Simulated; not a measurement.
Computed with an electronic-structure code on PBE0-D4/def2-TZVP structures; ΔE is electronic, products minus reactants. CBS: MP2 limit from def2 TZ/QZ plus the TZ coupled-cluster correction, frozen cores. Elements past krypton have def2 core potentials. For Sb outer-core shells are correlated without core-valence functions, which leaves a few kJ/mol of doubt a bond. One conformer a species, not always the lowest.

Consider the ligand exchange at the Si–C bond: `[BH2][AlH][CH2][SiH3]` + `[NH2][SbH][OH]` → `[OH][SbH][NH][SiH3]` + `[BH2][AlH][CH3]`.

| species | MP2/def2-TZVPP energy (Eh) |
| --- | --- |
| `[BH2][AlH][CH2][SiH3]` | -598.54094 |
| `[NH2][SbH][OH]` | -371.78409 |
| `[OH][SbH][NH][SiH3]` | -662.04013 |
| `[BH2][AlH][CH3]` | -308.30537 |

**Question.** Work out ΔE.

**Answer.** ΔE = (-662.04013) + (-308.30537) − (-598.54094) − (-371.78409) = -0.02047 Eh = -0.56 eV. CCSD(T)/CBS gives -0.52 eV.

Largest T1 diagnostic among the species: 0.014.

In def2-TZVPP, CCSD(T) changes the Hartree–Fock value by +0.06 eV (the triples alone add +0.01 eV) and MP2 changes it by +0.04 eV.

Wall times of runs on species here (7 to 12 atoms): PBE0-D4/def2-TZVPP single point (4 runs), 2.4 to 4.9 s each; CCSD(T)/def2-TZVPP single point (4 runs), 32 s to 9.5 min each. They ran on 2 to 4 threads of various Arm Neoverse processors. The hosts were shared, so the times are rough. The program was a development build.
